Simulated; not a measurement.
Calculated with an electronic-structure code (gas phase, PBE0-D4/def2-TZVP geometries, no zero-point term in ΔE). CCSD(T)/CBS adds triple-zeta CCSD(T) − MP2 to the extrapolated MP2 energy (def2 sets, frozen cores). This one scheme is used for every species. DFT in def2-TZVPP. B3LYP here is the variant with VWN-RPA as its local correlation; programs differ in this. For Ga outer-core shells are correlated without core-valence functions, which leaves a few kJ/mol of doubt a bond. Scalar relativity is left out up to krypton. One conformer a species, not always the lowest. Close contacts that the SMILES don't draw, and that count in the energies: Ga···S 2.62 Å in `S[CH2][GaH2]`.

Reaction (formal exchange of groups at a Ga–C bond): `S[CH2][GaH2]` + `CNC(O)F` → `CN[C](O)(F)[GaH2]` + CH₃SH

(1) Is it downhill or uphill in electronic energy at CCSD(T)/CBS, and by how much? (Estimate.)

(2) What do these levels give: PBE-D4, r2SCAN-D4, B3LYP-D4, B2PLYP, PBE, r2SCAN, SCS-MP2/def2-TZVPP, CCSD(T)/def2-TZVPP, HF/def2-QZVPP, SCS-MP2/def2-QZVPP, MP2/CBS(def2), CCSD/CBS(def2)? (An estimate is asked.)

Largest T1 diagnostic among the species: 0.013.

Answers

(1) Computed: Uphill: ΔE = +41.8 kJ/mol.

(2) The calculation gave: PBE-D4 37.6, r2SCAN-D4 44.0, B3LYP-D4 31.1, B2PLYP 38.1, PBE 39.3, r2SCAN 44.7, SCS-MP2/def2-TZVPP 41.9, CCSD(T)/def2-TZVPP 42.3, HF/def2-QZVPP 34.2, SCS-MP2/def2-QZVPP 41.1, MP2/CBS(def2) 45.6, CCSD/CBS(def2) 40.0 kJ/mol.

In def2-TZVPP, CCSD(T) changes the Hartree–Fock value by +7.4 kJ/mol (the triples alone add +1.8 kJ/mol) and MP2 changes it by +11.2 kJ/mol. From PBE to PBE0 (25 % exact exchange), in def2-TZVPP and without D4, ΔE moves by +3.2 kJ/mol.

Wall times of runs on species here (6 to 13 atoms): PBE-D4/def2-TZVPP single point (4 runs), 0.4 to 6.5 s each on 2 to 4 threads, plus one NVIDIA H100 GPU for one of the runs; PBE0-D4/def2-TZVP vibrational analysis (3 runs), 7.5 s to 2.5 min each on 2 to 4 threads, plus one NVIDIA H100 GPU for one of the runs. They ran on various AMD EPYC, Arm Neoverse and Intel Xeon processors. The hosts and some GPUs were shared, so the times are rough. The program was a development build.
